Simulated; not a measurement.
Cf3+, configuration [Xe] 4f14 5d10 5f9.25 6s1.75 6p6 (fractional occupations, a model configuration). Calculated with a radial shooting solver on a logarithmic mesh with Libxc functionals: Dirac Kohn-Sham, AM05, spin-unpolarised, spherical densities, finite nucleus; open shells are shared between the two j in proportion to 2j + 1; Fermi nuclear charge, rms radius 5.84 fm (estimated from 0.836 A^(1/3) + 0.57 fm).

Normalised radial functions P(r) = r R(r) (large component), r in bohr:

| r | 6p3/2 |
|---|---|
| 0.00111 | 0.0019 |
| 0.001303 | 0.0025 |
| 0.001517 | 0.0033 |
| 0.00178 | 0.0044 |
| 0.002072 | 0.0058 |
| 0.002432 | 0.0077 |
| 0.002831 | 0.0100 |
| 0.003322 | 0.0131 |
| 0.003867 | 0.0169 |
| 0.004538 | 0.0220 |
| 0.005283 | 0.0282 |
| 0.0062 | 0.0362 |
| 0.007218 | 0.0457 |
| 0.00847 | 0.0576 |
| 0.009861 | 0.0711 |
| 0.01157 | 0.0875 |
| 0.01347 | 0.1049 |
| 0.01568 | 0.1232 |
| 0.0184 | 0.1424 |
| 0.02142 | 0.1585 |
| 0.02514 | 0.1702 |
| 0.02927 | 0.1730 |
| 0.03435 | 0.1627 |
| 0.03999 | 0.1366 |
| 0.04693 | 0.0892 |
| 0.05463 | 0.0255 |
| 0.06411 | -0.0559 |
| 0.07463 | -0.1360 |
| 0.08758 | -0.2052 |
| 0.102 | -0.2360 |
| 0.1196 | -0.2120 |
| 0.1393 | -0.1274 |
| 0.1635 | 0.0154 |
| 0.1903 | 0.1690 |
| 0.2233 | 0.2949 |
| 0.26 | 0.3275 |
| 0.3051 | 0.2373 |
| 0.3552 | 0.0439 |
| 0.4135 | -0.1978 |
| 0.4852 | -0.4101 |
| 0.5648 | -0.4840 |
| 0.6629 | -0.3773 |
| 0.7717 | -0.1176 |
| 0.9056 | 0.2442 |
| 1.054 | 0.5751 |
| 1.237 | 0.8225 |
| 1.44 | 0.9192 |
| 1.69 | 0.8772 |
| 1.968 | 0.7362 |
| 2.309 | 0.5371 |
| 2.688 | 0.3507 |
| 3.154 | 0.1941 |
| 3.672 | 0.0952 |
| 4.309 | 0.0375 |
| 5.017 | 0.0127 |
| 5.887 | 0.0032 |
| 6.854 | 0.0007 |
| 8.043 | 0.0001 |
| 9.363 | 0.0000 |

6p3/2: eigenvalue -48.165 eV, 4 radial nodes at r = 0.0576, 0.161, 0.365, 0.815 bohr, <r> = 1.66 bohr, 90 % of the charge inside 2.39 bohr.

Timing: the calculation behind this took 0.31 s on one thread (processor not recorded).
